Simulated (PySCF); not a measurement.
## NMR parameters from quadrupole coupling constants

Compound: RuCp(CO)2(SMe), C8H8O2RuS (singlet state).
Geometry (PBE0-D3(BJ)/def2-SVP, Å), atoms numbered from 1 in this order:
```xyz
20
C8H8O2RuS angstrom
Ru     0.5559    0.2472   -0.3740
C      1.8577    0.4002    1.4400
C      1.4081   -0.9593    1.3359
C     -0.0056   -0.9545    1.4715
C     -0.4428    0.3863    1.6430
C      0.7212    1.2285    1.6298
H      2.8921    0.7378    1.3951
H      2.0334   -1.8392    1.1985
H     -0.6478   -1.8291    1.3846
H     -1.4703    0.7131    1.7911
H      0.7320    2.3095    1.7605
C      1.8915    0.1724   -1.6659
O      2.7356    0.1327   -2.4387
C     -0.2894    1.6007   -1.3186
O     -0.8200    2.4505   -1.8759
S     -0.6408   -1.3601   -1.6804
C     -2.3786   -0.9104   -1.4282
H     -2.6587   -0.8982   -0.3631
H     -2.9840   -1.6792   -1.9329
H     -2.6271    0.0652   -1.8730
```

Computed at PBE0/pcSseg-1 (def2-TZVP on Ru) (PySCF, non-relativistic but for the core potentials past Kr):

```json
{"atom": "O13", "environment": "oxygen bonded to C", "nucleus": "17O", "spin I": "5/2", "Q (b)": "-0.0256", "CQ = χzz (MHz)": "-1.140", "η": "0.301"}
{"atom": "O15", "environment": "oxygen bonded to C", "nucleus": "17O", "spin I": "5/2", "Q (b)": "-0.0256", "CQ = χzz (MHz)": "-1.086", "η": "0.190"}
{"atom": "S16", "environment": "sulfur bonded to C and Ru", "nucleus": "33S", "spin I": "3/2", "Q (b)": "-0.0678", "CQ = χzz (MHz)": "46.591", "η": "0.534"}
```

**Question.** Which field gradients stand behind these couplings (CQ in MHz = 234.96 × Q in b × Vzz in au)?

**Answer.** The tensor is traceless, so η fixes the two smaller values:

| atom | Vxx (au) | Vyy (au) | Vzz (au) | Vzz (10²¹ V/m²) |
| --- | --- | --- | --- | --- |
| O13 | -0.066 | -0.123 | 0.189 | 1.84 |
| O15 | -0.073 | -0.107 | 0.180 | 1.75 |
| S16 | 0.681 | 2.244 | -2.925 | -28.42 |

**Question.** PQ = |CQ|√(1 + η²/3), νQ = 3|CQ|/[2I(2I − 1)], ν0 = |g|·7.62259 MHz/T·B with g(17O) = −0.75752, g(33S) = 0.42921: values at 28.2 T?

**Answer.** 
```json
{"atom": "O13", "PQ (MHz)": "1.157", "νQ (MHz)": "0.171", "ν0 (MHz)": "162.83", "νQ/ν0": "0.001"}
{"atom": "O15", "PQ (MHz)": "1.092", "νQ (MHz)": "0.163", "ν0 (MHz)": "162.83", "νQ/ν0": "0.001"}
{"atom": "S16", "PQ (MHz)": "48.76", "νQ (MHz)": "23.30", "ν0 (MHz)": "92.26", "νQ/ν0": "0.252"}
```

For O13: PQ = 1.140 × 1.0150, νQ = 1.140 × 0.1500, ν0 = 5.7742 MHz/T × 28.2 T.

**Question.** For half-integer spins with νQ below a tenth of ν0, find the second-order shift of the centre of gravity of the central transition at 28.2 and 35.2 T.

**Answer.** δ = −(3/40)(PQ/ν0)² [I(I + 1) − 3/4]/[I²(2I − 1)²], in ppm:

```json
{"site": "17O at O13", "28.2 T": "-0.303", "35.2 T": "-0.194"}
{"site": "17O at O15", "28.2 T": "-0.27", "35.2 T": "-0.173"}
```

**Question.** In the extreme-narrowing limit, with isotropic tumbling and one correlation time, the quadrupolar linewidth goes as PQ². What relative widths follow for the 17O sites?

**Answer.** O13 1, O15 0.89, with O13 as 1.

**Question.** Take a correlation time of 8 ps, isotropic tumbling and extreme narrowing. What quadrupolar relaxation rates and linewidths follow?

**Answer.** 1/T1 = 1/T2 = (3π²/10)(2I + 3)/[I²(2I − 1)] × PQ² × τc; the width is 1/(πT2).

```csv
site,spin factor (2I + 3)/[I²(2I − 1)],1/T1 (s⁻¹),T1 (ms),linewidth (Hz)
17O at O13,0.320,10.1,98.6,3.23
17O at O15,0.320,9.04,111,2.88
33S at S16,1.333,75100,0.0133,23900
```

Isolated species at its PBE0-D3(BJ)/def2-SVP geometry, gas phase. Atoms past krypton carry effective core potentials; spin–orbit coupling is left out. These gradients aren't converged with respect to the basis.

Cost: the PBE0/pcSseg-1 Ru:def2-TZVP NMR shielding run behind this (20 atoms in its input) took 48 s (wall time) on 2 threads of Intel Xeon 6975P-C, with a peak memory of 2.3 GiB. The host was shared, so the time is rough.
